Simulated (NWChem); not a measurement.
System: AlH2OF3; SMILES of its parts O.[F][Al]([F])[F]

The following NWChem deck was run.

```
start job
memory heap 200 mb stack 900 mb global 1100 mb
geometry units angstroms noautosym nocenter noautoz
  Al     0.175010    -0.055908    -0.183671
  F      1.790553    -0.423295    -0.156243
  F     -0.899134    -1.306175    -0.436704
  F     -0.266100     1.462765    -0.712410
  O     -0.367221     0.251234     1.662677
  H     -0.721550     1.148009     1.759550
  H     -1.068128    -0.370644     1.910050
end
basis spherical
  * library 6-31g*
end
dft
  xc hfexch
  iterations 150
  mulliken
end
task dft energy
esp
  recalculate
  probe 0.07
  range 0.3
  factor 1.0
  spacing 0.02
end
task esp
```

NWChem printed, in part:

```
             Northwest Computational Chemistry Package (NWChem) 7.3.0
             --------------------------------------------------------

                             Geometry "geometry" -> ""
                             -------------------------

 Output coordinates in angstroms (scale by  1.889725989 to convert to a.u.)

  No.       Tag          Charge          X              Y              Z
 ---- ---------------- ---------- -------------- -------------- --------------
    1 Al                  13.0000     0.17501000    -0.05590800    -0.18367100
    2 F                    9.0000     1.79055300    -0.42329500    -0.15624300
    3 F                    9.0000    -0.89913400    -1.30617500    -0.43670400
    4 F                    9.0000    -0.26610000     1.46276500    -0.71241000
    5 O                    8.0000    -0.36722100     0.25123400     1.66267700
    6 H                    1.0000    -0.72155000     1.14800900     1.75955000
    7 H                    1.0000    -1.06812800    -0.37064400     1.91005000

 Effective nuclear repulsion energy (a.u.)     250.7357329021

  xc_inp: hfexch multiplicative factor not found.

                                 NWChem DFT Module
                                 -----------------

 Summary of "ao basis" -> "ao basis" (spherical)
 ------------------------------------------------------------------------------
       Tag                 Description            Shells   Functions and Types
 ---------------- ------------------------------  ------  ---------------------
 Al                          6-31g*                  8       18   4s3p1d
 F                           6-31g*                  6       14   3s2p1d
 O                           6-31g*                  6       14   3s2p1d
 H                           6-31g*                  2        2   2s

            General Information
            -------------------
          SCF calculation type: DFT
          Wavefunction type:  closed shell.
          No. of atoms     :     7
          No. of electrons :    50
           Alpha electrons :    25
            Beta electrons :    25
          Charge           :     0
          Spin multiplicity:     1
          Use of symmetry is: off; symmetry adaption is: off
          Maximum number of iterations: 150
          AO basis - number of functions:    78
                     number of shells:    36
          Convergence on energy requested:  1.00D-06
          Convergence on density requested:  1.00D-05
          Convergence on gradient requested:  5.00D-04

              XC Information
              --------------
                     Hartree-Fock (Exact) Exchange  1.000

      Superposition of Atomic Density Guess
      -------------------------------------

 Sum of atomic energies:        -615.72646408

      Non-variational initial energy
      ------------------------------

 Total energy =    -616.267172
 1-e energy   =   -1357.103271
 2-e energy   =     490.100367
 HOMO         =      -0.528969
 LUMO         =      -0.027491

     ---------------------------------------------
      Total Density - Mulliken Population Analysis
     ---------------------------------------------

    Atom       Charge   Shell Charges
 -----------   ------   -------------------------------------------------------
    1 Al  13    11.09   2.00  2.00  5.97  0.38  0.40  0.04  0.10  0.20
    2 F    9     9.72   2.00  0.95  3.51  1.02  2.23  0.01
    3 F    9     9.72   2.00  0.95  3.52  1.02  2.23  0.01
    4 F    9     9.72   2.00  0.95  3.52  1.02  2.23  0.01
    5 O    8     8.90   2.00  0.90  3.04  0.90  2.05  0.01
    6 H    1     0.43   0.34  0.09
    7 H    1     0.43   0.34  0.09

[...]

                     NWChem Electrostatic Potential Fit Module
                     -----------------------------------------

 Atom parameters

 Number of atoms is                                    7
 Number of basis functions is                         78

 Grid parameters

 Maximum number of grid points is                  33742
 Number of grid points is                          33741
 Grid range                                     0.300000 nm
 Grid spacing                                   0.020000 nm
 Probe radius                                   0.070000 nm
 Atom radius factor                             1.000000

 Atomic radii

    1    0.100000
    8    0.136000
    9    0.128000
   13    0.195000
 FASTESP  F
  using M.O. file = ./job.movecs

    Atom              Coordinates                           Charge

                                                  ESP

    1 Al    0.017501   -0.005591   -0.018367    1.471486
    2 F     0.179055   -0.042330   -0.015624   -0.531824
    3 F    -0.089913   -0.130618   -0.043670   -0.562081
    4 F    -0.026610    0.146277   -0.071241   -0.561566
    5 O    -0.036722    0.025123    0.166268   -0.747991
    6 H    -0.072155    0.114801    0.175955    0.465793
    7 H    -0.106813   -0.037064    0.191005    0.466183
                                            ------------
                                               -0.000000

 Dipole moment                                  2.127034

 Quadrupole moment Qxx                         -5.545445
                   Qyy                         -5.901969
                   Qzz                         11.447414

 RMS deviation kJ/mol                           0.044198

 RRMS %                                         8.333751
```

Level: Hartree-Fock/6-31G* (spherical d). Geometry: optimised at PBE0/def2-SVP.
